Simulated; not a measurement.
Input:
A basis named .json is the Basis Set Exchange file of that set.

Input:
```yaml
crystal:
  periodic: [false, false, false]
  atoms:
    - {symbol: Te, position_ang: [-0.00086602, 0.04357642, -0.00046690]}
    - {symbol: H, position_ang: [-1.16344719, -1.15662377, 0.00586249]}
    - {symbol: H, position_ang: [1.20848046, -1.10935031, 0.01841644]}
basis:
  gaussian:
    orbitals: def2-TZVPP
    fitting: {mean_field: def2-universal-jkfit, correlation: def2-TZVPP-RIFIT.json}
total_charge: 1
magnetization: {spin_polarized: true, initial_magnetization: 1}
correlation: {method: mp2, electrons: outside_noble_gas}
```

Task: Predict the final energy.

Result: -267.97529 Eh (RI-MP2/def2-TZVPP). The basis has 78 functions.
